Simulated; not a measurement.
The seaborgium anion Sg- inside a hard spherical wall (all orbitals vanish at R), configuration held at [Rn] 5f14 6d5 7s2 and not refilled when levels cross. Calculated with a radial shooting solver on a logarithmic mesh with Libxc functionals: scalar-relativistic Kohn-Sham, PBEsol, spin-unpolarised, spherical densities, finite nucleus; Fermi nuclear charge, rms radius 5.97 fm (estimated from 0.836 A^(1/3) + 0.57 fm). Eigenvalues in eV, with the zero of energy where the potential of the charges vanishes at infinity; a dash marks a level that is unbound or too diffuse for the functional's potential to be trusted. A positive occupied level is held by the wall or, in an anion where self-interaction has pushed it up, behind a barrier. The pressure on the wall is -dE/dV.

[
 {"R (bohr)": "12", "E (hartree)": "-40445.3133", "kinetic (hartree)": "51229.963", "e(6p)": "-33.635", "e(5f)": "-22.921", "e(7s)": "-1.064", "e(6d)": "2.467", "e(7p, empty)": "3.201", "e(7d, empty)": "5.294", "pressure (GPa)": "0.0214"},
 {"R (bohr)": "10", "E (hartree)": "-40445.3086", "kinetic (hartree)": "51229.977", "e(6p)": "-33.285", "e(5f)": "-22.566", "e(7s)": "-0.814", "e(6d)": "2.767", "e(7p, empty)": "3.746", "e(7d, empty)": "6.962", "pressure (GPa)": "0.0944"},
 {"R (bohr)": "8", "E (hartree)": "-40445.2905", "kinetic (hartree)": "51230.057", "e(6p)": "-32.455", "e(5f)": "-21.718", "e(7s)": "-0.218", "e(6d)": "3.479", "e(7p, empty)": "4.910", "e(7d, empty)": "10.132", "pressure (GPa)": "0.661"},
 {"R (bohr)": "7", "E (hartree)": "-40445.2615", "kinetic (hartree)": "51230.194", "e(6p)": "-31.551", "e(5f)": "-20.787", "e(7s)": "0.462", "e(6d)": "4.257", "e(7p, empty)": "6.133", "e(7d, empty)": "13.058", "pressure (GPa)": "2.11"},
 {"R (bohr)": "4", "E (hartree)": "-40444.2804", "kinetic (hartree)": "51234.113", "e(6p)": "-20.839", "e(5f)": "-9.265", "e(7s)": "12.237", "e(6d)": "14.771", "e(7p, empty)": "25.365", "e(7d, empty)": "47.521", "pressure (GPa)": "181"},
 {"R (bohr)": "3.5", "E (hartree)": "-40443.3688", "kinetic (hartree)": "51237.602", "e(6p)": "-15.836", "e(5f)": "-3.610", "e(7s)": "20.518", "e(6d)": "20.732", "e(7p, empty)": "38.308", "e(7d, empty)": "66.956", "pressure (GPa)": "497"},
 {"R (bohr)": "3", "E (hartree)": "-40441.3183", "kinetic (hartree)": "51245.616", "e(6p)": "-7.758", "e(5f)": "5.586", "e(7s)": "36.822", "e(6d)": "31.264", "e(7p, empty)": "62.579", "e(7d, empty)": "100.58", "pressure (GPa)": "1610"},
 {"R (bohr)": "2.5", "E (hartree)": "-40435.9468", "kinetic (hartree)": "51266.732", "e(6p)": "7.813", "e(5f)": "22.526", "e(7s)": "73.266", "e(6d)": "52.633", "e(7p, empty)": "112.90", "e(7d, empty)": "165.14", "pressure (GPa)": "6550"},
 {"R (bohr)": "2", "E (hartree)": "-40418.8183", "kinetic (hartree)": "51331.709", "e(6p)": "45.814", "e(5f)": "58.523", "e(7s)": "167.49", "e(6d)": "104.94", "e(7p, empty)": "232.28", "e(7d, empty)": "307.90", "pressure (GPa)": "35800"}
]

Run times: 9 timed runs behind this needed 0.15 to 0.21 s of wall time each (median 0.17 s), on one thread (processor not recorded).
